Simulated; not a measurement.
By single points with PBE-D3(BJ)/def2-SVP this is an excited spin state. This state lies 0.93 eV above the relaxed state of multiplicity 1.

A geometry relaxed with PBE-D3(BJ)/def2-SVP, charge 0, multiplicity 3:

```xyz
44

H      3.4077    -3.4112    -0.0006
C      0.0011     2.8670     0.0020
H      1.2378     4.6577     0.0038
H     -3.4077     3.4112     0.0007
C      3.7003    -0.7023     0.0006
H      3.7304     4.6620     0.0045
H      5.9022     0.9025     0.0019
C     -0.0004     1.4322     0.0010
H     -5.9022    -0.9025    -0.0036
C     -4.9492    -1.4529    -0.0033
H     -1.2378    -4.6577    -0.0026
C     -2.4517     2.8650     0.0008
C     -2.4841     1.4313    -0.0002
C     -1.2423    -0.7177    -0.0008
C     -3.7311    -3.5615    -0.0034
C     -3.7003     0.7023    -0.0014
C      3.7240     0.7086     0.0015
C      2.4761     1.4304     0.0018
C     -3.7240    -0.7087    -0.0022
C      4.9492     1.4529     0.0022
H      1.2526    -4.6562    -0.0016
C      2.4517    -2.8650    -0.0006
C      2.4842    -1.4313     0.0000
C     -4.9381    -2.8526    -0.0038
C      2.4743     2.8719     0.0028
H      5.8911     3.4032     0.0038
H     -3.7304    -4.6620    -0.0037
C     -2.4743    -2.8720    -0.0024
C     -1.2405     0.7159     0.0000
H     -1.2526     4.6562     0.0027
H      4.6532    -1.2546     0.0004
C      1.2405    -0.7159     0.0001
C      3.7311     3.5615     0.0036
C      0.0004    -1.4322    -0.0006
C     -1.2402    -3.5563    -0.0021
C      1.2402     3.5563     0.0030
C     -2.4761    -1.4304    -0.0018
C      1.2571    -3.5551    -0.0012
C      4.9381     2.8526     0.0033
C     -1.2571     3.5551     0.0019
H     -4.6532     1.2546    -0.0017
H     -5.8911    -3.4032    -0.0047
C     -0.0011    -2.8670    -0.0013
C      1.2423     0.7176     0.0010
```

Q: Write the SMILES of this molecule.

A: [3]rhombene `c1cc2cc3ccc4cc5cccc6cc7ccc8cc(c1)c2c1c3c4c(c56)c7c81`
